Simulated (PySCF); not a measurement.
BaCl2, charge +2, triplet, at a GFN2-xTB geometry of the parent state (such geometries of metal compounds can be far from the true shape) (a state made from the parent by changing its charge; the spin is typed, not shown lowest) (core potentials on Ba); PySCF with SVWN5/def2-SVP.

Input for PySCF:
```python
from pyscf import gto, scf, dft

mol = gto.M(
    atom='''
Ba    0.44228430    0.52411127    0.57675849
Cl    0.23375230   -0.64466575   -1.88645350
Cl   -1.69068882   -1.08181843   -0.01345681
''',
    basis='def2-svp',
    ecp={'Ba': 'def2-svp'},
    charge=2,
    spin=2,
    verbose=4,
)

mf = dft.UKS(mol)
mf.xc = 'lda,vwn'
mf.kernel()
mf.analyze()
```

The log (banner, timings and long lists left out):

```
PySCF version 2.14.0

[INPUT] verbose = 4
[INPUT] num. atoms = 3
[INPUT] num. electrons = 42
[INPUT] charge = 2
[INPUT] spin (= nelec alpha-beta = 2S) = 2
[INPUT] symmetry False subgroup None
[INPUT] Mole.unit = angstrom
[INPUT] Symbol           X                Y                Z      unit          X                Y                Z       unit  Magmom
[INPUT]  1 Ba     0.442284300000   0.524111270000   0.576758490000 AA    0.835796196195   0.990426759098   1.089915586118 Bohr   0.0
[INPUT]  2 Cl     0.233752300000  -0.644665750000  -1.886453500000 AA    0.441727827987  -1.218241709387  -3.564880461727 Bohr   0.0
[INPUT]  3 Cl    -1.690688820000  -1.081818430000  -0.013456810000 AA   -3.194938831664  -2.044340549207  -0.025429685410 Bohr   0.0

nuclear repulsion = 122.007599900894
number of shells = 25
number of NR pGTOs = 121
number of NR cGTOs = 59
basis = def2-svp
ecp = {'Ba': 'def2-svp'}

******** <class 'pyscf.dft.uks.UKS'> ********
method = UKS
initial guess = minao
damping factor = 0
level_shift factor = 0
DIIS = <class 'pyscf.scf.diis.CDIIS'>
diis_start_cycle = 1
diis_space = 8
diis_damp = 0
SCF conv_tol = 1e-09
SCF conv_tol_grad = None
SCF max_cycles = 50
direct_scf = True
direct_scf_tol = 1e-13
number electrons alpha = 22  beta = 20
XC library pyscf.dft.libxc version 7.1.2
    S. Lehtola, C. Steigemann, M. J. T. Oliveira, and M. A. L. Marques,  SoftwareX 7, 1–5 (2018)
XC functionals = lda,vwn
    P. A. M. Dirac,  Math. Proc. Cambridge Philos. Soc. 26, 376 (1930)
    F. Bloch,  Z. Phys. 57, 545 (1929)
    S. H. Vosko, L. Wilk, and M. Nusair,  Can. J. Phys. 58, 1200 (1980)
radial grids:
    Treutler-Ahlrichs [JCP 102, 346 (1995); DOI:10.1063/1.469408] (M4) radial grids

becke partition: Becke, JCP 88, 2547 (1988); DOI:10.1063/1.454033
pruning grids: <function nwchem_prune>
grids dens level: 3
symmetrized grids: False
atomic radii adjust function: <function treutler_atomic_radii_adjust>
small_rho_cutoff = 0
Set gradient conv threshold to 3.16228e-05
tot grids = 61688
init E= -932.658146228135

cycle= 1 E= -941.809094869051  delta_E= -9.15  |g|= 0.206  |ddm|= 1.87

cycle= 2 E= -941.81675171803  delta_E= -0.00766  |g|= 0.191  |ddm|= 0.594

cycle= 3 E= -941.840461178904  delta_E= -0.0237  |g|= 0.011  |ddm|= 0.281

cycle= 4 E= -941.840044175377  delta_E= 0.000417  |g|= 0.024  |ddm|= 0.0417

cycle= 5 E= -941.840243251963  delta_E= -0.000199  |g|= 0.0185  |ddm|= 0.059

cycle= 6 E= -941.840531506534  delta_E= -0.000288  |g|= 0.000767  |ddm|= 0.0259

cycle= 7 E= -941.840531828777  delta_E= -3.22e-07  |g|= 0.000138  |ddm|= 0.000844

cycle= 8 E= -941.840531840403  delta_E= -1.16e-08  |g|= 2.36e-05  |ddm|= 0.000199

cycle= 9 E= -941.840531840848  delta_E= -4.45e-10  |g|= 3.58e-06  |ddm|= 4.32e-05

Extra cycle  E= -941.840531840852  delta_E= -4.09e-12  |g|= 3.57e-06  |ddm|= 1.03e-05
converged SCF energy = -941.840531840852  <S^2> = 2.0024653  2S+1 = 3.0016431
**** SCF Summaries ****
Total Energy =                        -941.840531840852009
Nuclear Repulsion Energy =             122.007599900894320
One-electron Energy =                -1536.955750058502417
Two-electron Energy =                  473.107618316756145
Two-electron Coulomb Energy =          529.701154087594091
DFT Exchange-Correlation Energy =      -56.593535770837953
**** MO energy ****
                             alpha | beta                alpha | beta
MO #1   energy= -100.732076830338  | -100.725093090418  occ= 1 | 1
MO #2   energy= -100.732065559699  | -100.725081809973  occ= 1 | 1
MO #3   energy= -9.59147943027829  | -9.58366828492292  occ= 1 | 1
MO #4   energy= -9.59146636350545  | -9.58365729132744  occ= 1 | 1
MO #5   energy= -7.4556548968434   | -7.44424648377408  occ= 1 | 1
MO #6   energy= -7.45561455767141  | -7.44423450414472  occ= 1 | 1
MO #7   energy= -7.45536999337294  | -7.44406347598882  occ= 1 | 1
MO #8   energy= -7.45535866765282  | -7.44402487348006  occ= 1 | 1
MO #9   energy= -7.44502793225374  | -7.43909306507601  occ= 1 | 1
MO #10  energy= -7.44501379216811  | -7.43907906111282  occ= 1 | 1
MO #11  energy= -1.6544277751166   | -1.6545389895733   occ= 1 | 1
MO #12  energy= -1.20297820255614  | -1.17593241776966  occ= 1 | 1
MO #13  energy= -1.16482158257788  | -1.13613457264644  occ= 1 | 1
MO #14  energy= -1.09253336929309  | -1.09260369136836  occ= 1 | 1
MO #15  energy= -1.08465235787697  | -1.07725810847295  occ= 1 | 1
MO #16  energy= -1.08132268993896  | -1.07293762071912  occ= 1 | 1
MO #17  energy= -0.778195208291429 | -0.74307948698428  occ= 1 | 1
MO #18  energy= -0.743864651618252 | -0.706927365954395 occ= 1 | 1
MO #19  energy= -0.719560346408859 | -0.701435173823029 occ= 1 | 1
MO #20  energy= -0.719317224827965 | -0.696732046669064 occ= 1 | 1
MO #21  energy= -0.714493772175811 | -0.679855695195022 occ= 1 | 0
MO #22  energy= -0.679440324799311 | -0.637830005577245 occ= 1 | 0
MO #23  energy= -0.42712608781989  | -0.425434741260919 occ= 0 | 0
MO #24  energy= -0.424740931846431 | -0.423483706557882 occ= 0 | 0
MO #25  energy= -0.423916475315837 | -0.422134555949251 occ= 0 | 0
MO #26  energy= -0.42318151672734  | -0.42173256252736  occ= 0 | 0
MO #27  energy= -0.380965251254734 | -0.378308491440294 occ= 0 | 0
MO #28  energy= -0.367673391170655 | -0.365788371225538 occ= 0 | 0
MO #29  energy= -0.281306812006774 | -0.279771883255649 occ= 0 | 0
MO #30  energy= -0.278526728472222 | -0.274748787164512 occ= 0 | 0

spin_pop of  0 Ba 5s       -0.00000
spin_pop of  0 Ba 6s       -0.00274
spin_pop of  0 Ba 7s       -0.00053
spin_pop of  0 Ba 8s        0.00004
spin_pop of  0 Ba 5px       0.00110
spin_pop of  0 Ba 5py       0.00013
spin_pop of  0 Ba 5pz       0.00113
spin_pop of  0 Ba 6px      -0.00036
spin_pop of  0 Ba 6py      -0.00067
spin_pop of  0 Ba 6pz      -0.00025
spin_pop of  0 Ba 7px       0.00066
spin_pop of  0 Ba 7py       0.00029
spin_pop of  0 Ba 7pz       0.00064
spin_pop of  0 Ba 5dxy      0.00003
spin_pop of  0 Ba 5dyz     -0.00010
spin_pop of  0 Ba 5dz^2    -0.00010
spin_pop of  0 Ba 5dxz     -0.00099
spin_pop of  0 Ba 5dx2-y2   -0.00079
spin_pop of  0 Ba 6dxy     -0.00288
spin_pop of  0 Ba 6dyz     -0.00323
spin_pop of  0 Ba 6dz^2    -0.00237
spin_pop of  0 Ba 6dxz     -0.00024
spin_pop of  0 Ba 6dx2-y2   -0.00023
spin_pop of  1 Cl 1s        0.00000
spin_pop of  1 Cl 2s       -0.00001
spin_pop of  1 Cl 3s        0.00169
spin_pop of  1 Cl 4s        0.00015
spin_pop of  1 Cl 2px       0.00003
spin_pop of  1 Cl 2py       0.00002
spin_pop of  1 Cl 2pz       0.00001
spin_pop of  1 Cl 3px       0.44045
spin_pop of  1 Cl 3py       0.35439
spin_pop of  1 Cl 3pz       0.20660
spin_pop of  1 Cl 4px       0.00070
spin_pop of  1 Cl 4py       0.00066
spin_pop of  1 Cl 4pz       0.00048
spin_pop of  1 Cl 3dxy      0.00011
spin_pop of  1 Cl 3dyz      0.00012
spin_pop of  1 Cl 3dz^2     0.00021
spin_pop of  1 Cl 3dxz     -0.00002
spin_pop of  1 Cl 3dx2-y2    0.00014
spin_pop of  2 Cl 1s        0.00000
spin_pop of  2 Cl 2s       -0.00001
spin_pop of  2 Cl 3s        0.00169
spin_pop of  2 Cl 4s        0.00015
spin_pop of  2 Cl 2px       0.00002
spin_pop of  2 Cl 2py       0.00002
spin_pop of  2 Cl 2pz       0.00002
spin_pop of  2 Cl 3px       0.30560
spin_pop of  2 Cl 3py       0.31813
spin_pop of  2 Cl 3pz       0.37771
spin_pop of  2 Cl 4px       0.00057
spin_pop of  2 Cl 4py       0.00060
spin_pop of  2 Cl 4pz       0.00064
spin_pop of  2 Cl 3dxy      0.00010
spin_pop of  2 Cl 3dyz      0.00004
spin_pop of  2 Cl 3dz^2     0.00025
spin_pop of  2 Cl 3dxz      0.00003
spin_pop of  2 Cl 3dx2-y2    0.00015
In total            22.00000 | 20.00000

WARN: System has nonzero charge 2; the dipole moment is origin-dependent.
Location of origin: [0. 0. 0.]

Dipole moment(X, Y, Z, Debye):  2.03289,  2.40894,  2.65088
```
